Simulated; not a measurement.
Values are calculated unless marked as measured or tabulated.
Species: the polonium ion Po30+. Configuration: [Kr] 4d10 4f8 (the NIST ground configuration). Code: a radial shooting solver on a logarithmic mesh with Libxc functionals. Model: Dirac Kohn-Sham, exchange-only PBE, spin-unpolarised, spherical densities, finite nucleus; open shells fill j = l - 1/2 first; Fermi nuclear charge, rms radius 5.5628 fm.

X-ray form factor f0, the Fourier transform of the density (f0(0) = 54):

| sin(theta)/lambda (1/angstrom) | f0 (electrons) |
|---|---|
| 0.05 | 53.910 |
| 0.1 | 53.643 |
| 0.15 | 53.201 |
| 0.2 | 52.593 |
| 0.25 | 51.825 |
| 0.3 | 50.911 |
| 0.4 | 48.694 |
| 0.5 | 46.062 |
| 0.6 | 43.146 |
| 0.8 | 36.991 |
| 1 | 31.140 |
| 1.25 | 25.098 |
| 1.5 | 20.748 |
| 2 | 15.865 |

The run behind this took 0.1 s of wall time on one thread (processor not recorded).
